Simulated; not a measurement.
Someone proposes this structure and relaxes it. GeFCl3, start shape: trigonal monopyramidal, Cl at the apex.

```xyz
5

Ge    -0.0476    -0.0824    -0.4694
Cl    -0.0476    -0.0824     1.8777
Cl     2.2996    -0.0824    -0.4694
Cl    -1.2211     1.9503    -0.4694
F     -0.9833    -1.7031    -0.4694
```
Charge 0, spin multiplicity 1.

Question: Does this structure survive relaxation with PBE0/def2-TZVP, restricted, and what comes out?

Answer: After 6 energy evaluations the energy has fallen by 63.8 kcal/mol and the intended bonds are there, in a shape that is tetrahedral. The end point (C3v): minimum.

Final distances Ge1–Cl2 2.107 Å, Ge1–Cl3 2.107 Å, Ge1–Cl4 2.107 Å, Ge1–F5 1.711 Å; angles at Ge1 108, 108, 108, 111, 111, 111°.

Bonds are judged by distance (1.2 times the sum of covalent radii, 1.32 for bridging hydrogen, 1.5 where pieces are held stiffly; atoms across a flat four-ring of two O, N, S or halogen bridges, and doubly bridged s-block atoms, are not joined).
